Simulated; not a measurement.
Ac+, configuration [Rn] 7s2. Calculated with a radial shooting solver on a logarithmic mesh with Libxc functionals: scalar-relativistic Kohn-Sham, PBE, spin-polarised, spherical densities, finite nucleus; Fermi nuclear charge, rms radius 5.6697 fm.

Unscreened Slater integrals over Kohn-Sham orbitals (hartree). They are taken over the spin-up orbitals.

| integral | value |
|---|---|
| F0(7s,7s) | 0.22868 |
| F0(7s,6p) | 0.27737 |
| G1(7s,6p) | 0.028860 |
| F0(7s,6s) | 0.28429 |
| G0(7s,6s) | 0.012577 |
| F0(7s,5d) | 0.29634 |
| G2(7s,5d) | 0.011403 |
| F0(6p,6p) | 0.46018 |
| F2(6p,6p) | 0.25185 |
| F0(6p,6s) | 0.50182 |
| G1(6p,6s) | 0.31460 |
| F0(6p,5d) | 0.56138 |
| F2(6p,5d) | 0.18759 |
| G1(6p,5d) | 0.058587 |
| G3(6p,5d) | 0.054930 |
| F0(6s,6s) | 0.56321 |
| F0(6s,5d) | 0.66264 |
| G2(6s,5d) | 0.11951 |
| F0(5d,5d) | 0.93630 |
| F2(5d,5d) | 0.49662 |
| F4(5d,5d) | 0.33725 |

Timing: the run behind this took 0.44 s (wall time) on one thread (processor not recorded).
